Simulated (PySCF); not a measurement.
**Computed properties of Al(Me)(OH)2(PH3) (CH8AlO2P), SMILES P.[OH][Al]([CH3])[OH] (of its parts, which are bonded in the computed structure), neutral, multiplicity 1**

Al(Me)(OH)2(PH3) (CH₈AlO₂P), SMILES P.[CH3][Al]([OH])[OH] (of its parts, which are bonded in the computed structure), neutral, multiplicity 1. Geometry optimised at r2SCAN-D4/def2-SVP. The structure was generated by enumeration; whether it is a known compound was not checked. Other conformers were not sampled. All values are computed for the isolated molecule unless a solvent is named; none is compared with measurement here.

**Structure.** All 33 harmonic modes at r2SCAN-D4/def2-SVP (PySCF) are real, so it is a minimum.

**Vibrations.** The strongest infrared lines (harmonic, unscaled, degenerate partners summed) lie at 534 cm⁻¹ (143 km/mol, H 75 %, O 17 %, C 8 %), 881 cm⁻¹ (132 km/mol, Al 49 %, O 41 %, H 9 %), 641 cm⁻¹ (130 km/mol, H 71 %, C 20 %). The softest mode is at 72 cm⁻¹ and the zero-point energy is 55.6 kcal/mol.

**Electronic structure.** r2SCAN/def2-TZVP (PySCF) places the frontier levels at -6.42 and -0.63 eV, a gap of 5.79 eV, and gives a dipole moment of 2.83 D and a mean polarisability of 72.5 bohr³. PBE/def2-TZVP (PySCF) at the same geometry gives -6.15 and -0.89 eV, so its gap is 0.53 eV narrower. An orbital gap is neither the optical nor the fundamental gap.

**Excitations.** TDA-M06-2X/def2-SVPD (PySCF) has S1 at 6.67 eV (186 nm, f = 0.096, bright); the most intense of the 10 singlets computed lies at 7.39 eV (f = 0.14). T1 (TDA) is at 6.25 eV, 0.42 eV under S1. TDA-PBE/def2-SVPD (PySCF) puts S1 at 5.42 eV. No vertical singlet excitation falls in the visible range (under 3.1 eV).

**NMR.** GIAO shifts at B3LYP/pcSseg-1 (PySCF) (non-relativistic, atoms alike by connectivity averaged): ¹³C at -10.5 ppm against TMS; ¹H from -0.4 to 3.2 ppm against TMS.
